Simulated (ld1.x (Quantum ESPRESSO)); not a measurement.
**Scattering properties, ultrasoft potential for Cm (Z = 96)**

ld1.x (Quantum ESPRESSO) 7.5 input, shortened:

```
&input
   title='Cm', zed=96., rel=1, dft='REVPBE', iswitch=3,
   config='[Rn] 5f6.5 6d1.5 7s2 7p0'
 /
 &inputp
   pseudotype=3, tm=.true., lloc=-2, rcloc=1.80,
   nlcc=.true., new_core_ps=.true., rcore=1.35
 /
8
6S  1  0   2.00   0.00  2.15  2.60  0.0
7S  2  0   2.00   0.00  2.15  2.60  0.0
6P  2  1   6.00   0.00  2.15  2.40  0.0
7P  3  1   0.00   0.00  2.15  2.40  0.0
6D  3  2   1.50   0.00  2.25  2.75  0.0
6D  3  2   0.00   2.85  2.25  2.75  0.0
5F  4  3   6.50   0.00  1.50  1.85  0.0
5F  4  3   0.00   4.15  1.50  1.85  0.0
 &test
   configts(1)='5f6.5 6s2 6p6 6d1.5 7s2 7p0'
 /
```

The phase is arctan(r·u′/u) with u = r·R(r), unwrapped; energies in Ry, scanned from -6 to 5 Ry. A pole is an energy at which the radial function vanishes at the test radius. The pseudo phase is shifted by a multiple of π to meet the all-electron one at the reference energy, and phase errors are pseudo minus all-electron; the curves can meet again beyond the range given. Levels narrower than the energy grid can be missing from the lists of poles.

**Question.** For each channel, where are the poles, and over which energies does the pseudopotential scatter like the atom?

**Answer.**

```json
{"channel": "s", "radius (bohr)": "3.02", "reference energy (Ry)": "-0.35", "poles, all-electron": "-4.21, 2.01", "poles, pseudo": "-3.99, 4.07", "unbroken range about the reference energy with phases within 0.05 rad": "not even at the reference energy", "phase error 1 Ry above the reference energy (rad)": "+1.164"}
{"channel": "p", "radius (bohr)": "3.02", "reference energy (Ry)": "-0.08", "poles, all-electron": "-1.84, 3.85", "poles, pseudo": "-1.70, -0.63", "unbroken range about the reference energy with phases within 0.05 rad": "not even at the reference energy", "phase error 1 Ry above the reference energy (rad)": "+0.962"}
{"channel": "d", "radius (bohr)": "3.02", "reference energy (Ry)": "-0.18", "poles, all-electron": "0.69", "poles, pseudo": "0.91", "unbroken range about the reference energy with phases within 0.05 rad": "below 0.8", "phase error 1 Ry above the reference energy (rad)": "+0.050"}
{"channel": "f", "radius (bohr)": "3.02", "reference energy (Ry)": "-0.64", "poles, all-electron": "-0.59, 3.69", "poles, pseudo": "-0.32, 4.90", "unbroken range about the reference energy with phases within 0.05 rad": "not even at the reference energy", "phase error 1 Ry above the reference energy (rad)": "-3.089"}
```

A Bessel basis up to 400 Ry misses an occupied level by 2.14 Ry, so cutoffs and ghosts were not judged. Its overlap operator is not positive definite in a basis up to 400 Ry (lowest eigenvalue d -0.11), so the file is unfit for use: the generalised eigenproblem breaks down once the basis is large enough, and its test numbers describe a broken file. The potential misses its own reference levels by up to 3.3 eV, so it is not fit for use.

Phases in the p channel:

| E (Ry) | all-electron | pseudo |
| --- | --- | --- |
| -6.00 | 1.425 | 4.566 |
| -5.74 | 1.421 | 4.562 |
| -5.48 | 1.417 | 4.558 |
| -5.22 | 1.412 | 4.553 |
| -4.96 | 1.407 | 4.548 |
| -4.70 | 1.401 | 4.542 |
| -4.44 | 1.394 | 4.535 |
| -4.18 | 1.386 | 4.528 |
| -3.92 | 1.377 | 4.519 |
| -3.66 | 1.366 | 4.508 |
| -3.40 | 1.352 | 4.494 |
| -3.14 | 1.333 | 4.476 |
| -2.88 | 1.305 | 4.449 |
| -2.62 | 1.254 | 4.406 |
| -2.36 | 1.117 | 4.310 |
| -2.10 | -0.451 | 3.814 |
| -1.84 | -1.569 | 1.751 |
| -1.58 | -1.692 | 1.501 |
| -1.32 | -1.748 | 1.413 |
| -1.06 | -1.789 | 1.335 |
| -0.80 | -1.829 | 0.914 |
| -0.54 | -1.873 | -1.669 |
| -0.28 | -1.927 | -1.764 |
| -0.02 | -2.003 | -1.817 |
| 0.24 | -2.116 | -1.867 |
| 0.50 | -2.309 | -1.925 |
| 0.76 | -2.672 | -1.999 |
| 1.02 | -3.285 | -2.104 |
| 1.28 | -3.862 | -2.265 |
| 1.54 | -4.186 | -2.534 |
| 1.80 | -4.361 | -2.975 |
| 2.06 | -4.465 | -3.512 |
| 2.32 | -4.533 | -3.918 |
| 2.58 | -4.582 | -4.161 |
| 2.84 | -4.620 | -4.307 |
| 3.10 | -4.649 | -4.401 |
| 3.36 | -4.674 | -4.466 |
| 3.62 | -4.696 | -4.514 |
| 3.88 | -4.715 | -4.550 |
| 4.14 | -4.732 | -4.579 |
| 4.40 | -4.750 | -4.603 |
| 4.66 | -4.766 | -4.623 |
| 4.92 | -4.784 | -4.639 |

The run behind this needed 4 s (wall time) on one thread (processor not recorded).
